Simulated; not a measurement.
Total energies of V(OPh)Cl3 (C₆H₅Cl₃OV) from the program at B97M-V/def2-TZVP, gas phase (1 Eh = 27.2114 eV = 2625.5 kJ/mol). The reference geometry is relaxed at PBE-D4/def2-SVP.

```
                 state   geometry  energy (Eh)
      charge 0 doublet  reference  -2631.25832
      charge 1 singlet  reference  -2630.95516
     charge -1 triplet  reference  -2631.36399
 free V atom (quartet)          –   -943.65407
 free O atom (triplet)          –    -75.07203
 free C atom (triplet)          –    -37.85881
 free H atom (doublet)          –     -0.50030
free Cl atom (doublet)          –   -460.02595
```

(1) Work out the vertical ionisation energy to the singlet.

(2) Work out the vertical electron affinity, to the triplet.

(3) Give the fundamental gap IE − EA, the Mulliken electronegativity (IE + EA)/2 and the hardness (IE − EA)/2.

(4) What is the binding energy per atom against free atoms?

(1) E(charge 1 singlet) − E(charge 0 doublet) = -2630.95516 − (-2631.25832) = 0.30316 Eh = 8.25 eV. For comparison, −ε of the highest occupied level of the spin that leaves is 6.08 eV at this level, 2.17 eV less.

(2) E(charge 0 doublet) − E(charge -1 triplet) = -2631.25832 − (-2631.36399) = 0.10567 Eh = 2.88 eV. The basis lacks diffuse functions, which makes affinities too small.

(3) From the values in Eh: IE − EA = 0.30316 − 0.10567 = 0.19749 Eh = 5.37 eV; (IE + EA)/2 = 5.56 eV; (IE − EA)/2 = 2.69 eV.

(4) Atoms: 1 × (-943.65407) + 1 × (-75.07203) + 6 × (-37.85881) + 5 × (-0.50030) + 3 × (-460.02595) = -2628.45831 Eh. Binding: -2628.45831 − (-2631.25832) = 2.80001 Eh = 76.19 eV, or 4.76 eV for each of 16 atoms (no zero-point energy, no counterpoise term).

A triplet lies near this restricted singlet, and broken spin symmetry wasn't tried.

Timing: 3 timed runs behind this (B97M-V/def2-TZVP single point; inputs of 16 atoms) took 30 to 56 s of wall time each, on 6 threads of Intel Xeon at 2.7 GHz. Launch command: `dft run in.yaml --threads 6 --pin off --events-out ev --progress --plain --max-ram 7833MiB`. The hosts were shared with other jobs. The program was a development build.
